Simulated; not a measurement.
Results of a calculation; reference values are marked as such.
Question: The rutherfordium ion Rf3+, 101 electrons, occupied as [Rn] 5f14 7s1. Code: a radial shooting solver on a logarithmic mesh with Libxc functionals. Model: Dirac Kohn-Sham, LDA (Slater exchange, Perdew-Wang correlation), spin-unpolarised, spherical densities, point nucleus. Some entries of the table are withheld. Estimate them.

orbital,occ.,eigenvalue (eV),<1/r> (bohr^-1)
1s1/2,2,-157699.7,158.2
2s1/2,2,-30961.95,41.20
2p1/2,2,(1),(2)
2p3/2,4,(3),(4)
3s1/2,2,-8128.093,14.66
3p1/2,2,-7672.263,14.51
3p3/2,4,-5959.876,10.60
3d3/2,4,-5283.809,10.51
3d5/2,6,-4966.523,9.846
4s1/2,2,-2234.326,6.265
4p1/2,2,-2023.016,6.136
4p3/2,4,-1549.769,4.798
4d3/2,4,-1228.979,4.630
4d5/2,6,-1147.366,4.394
4f5/2,6,-724.3263,(5)
4f7/2,8,-701.1303,(6)
5s1/2,2,-551.4848,2.866
5p1/2,2,-462.4775,(7)
5p3/2,4,-334.8628,(8)
5d3/2,4,(9),2.008
5d5/2,6,(10),1.910
6s1/2,2,-105.8497,1.199
6p1/2,2,-78.1766,1.076
6p3/2,4,-57.0747,0.8582
5f5/2,6,(11),1.432
5f7/2,8,(12),1.389
7s1/2,1,-28.4189,0.4746

Answer: 
(1) 2p1/2 eigenvalue (eV): -29948.07
(2) 2p1/2 <1/r> (bohr^-1): 40.96
(3) 2p3/2 eigenvalue (eV): -22745.23
(4) 2p3/2 <1/r> (bohr^-1): 26.30
(5) 4f5/2 <1/r> (bohr^-1): 4.167
(6) 4f7/2 <1/r> (bohr^-1): 4.079
(7) 5p1/2 <1/r> (bohr^-1): 2.745
(8) 5p3/2 <1/r> (bohr^-1): 2.225
(9) 5d3/2 eigenvalue (eV): -207.9893
(10) 5d5/2 eigenvalue (eV): -189.4350
(11) 5f5/2 eigenvalue (eV): -47.3604
(12) 5f7/2 eigenvalue (eV): -44.3501

The calculation behind this needed 0.29 s on one thread (processor not recorded).
